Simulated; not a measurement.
Results of a calculation; reference values are marked as such.
Question: Md49+, configuration [Kr] 4d10 4f6. Code: a radial shooting solver on a logarithmic mesh with Libxc functionals. Model: Dirac Kohn-Sham, exchange-only PBE, spin-unpolarised, spherical densities, finite nucleus; open shells fill j = l - 1/2 first; Fermi nuclear charge, rms radius 5.89 fm (estimated from 0.836 A^(1/3) + 0.57 fm).

Spin-orbit splittings of the eigenvalues, e(l+1/2) - e(l-1/2), with zeta = 2 splitting/(2l+1) and mean radii in bohr:

| shell | occ. | splitting (eV) | zeta (eV) | <r> j=l-1/2 | <r> j=l+1/2 |
|---|---|---|---|---|---|
| 2p | 6 | ? | ? | 0.03876 | 0.05029 |
| 3p | 6 | 1470 | 979.7 | 0.1183 | 0.1385 |
| 3d | 10 | 281.0 | 112.4 | 0.1187 | 0.1245 |
| 4p | 6 | 445.1 | 296.7 | 0.2601 | 0.2933 |
| 4d | 10 | 83.20 | 33.28 | 0.2824 | 0.2913 |
| 4f | 6 | 25.43 | 7.266 | 0.2653 | 0.2692 |
| 5p | 0 | 174.1 | 116.0 | 0.4767 | 0.5210 |

Estimate the 2p splitting.

Answer: 6162 eV (zeta = 4108 eV).

Run time: the run behind this took 0.16 s on one thread (processor not recorded).
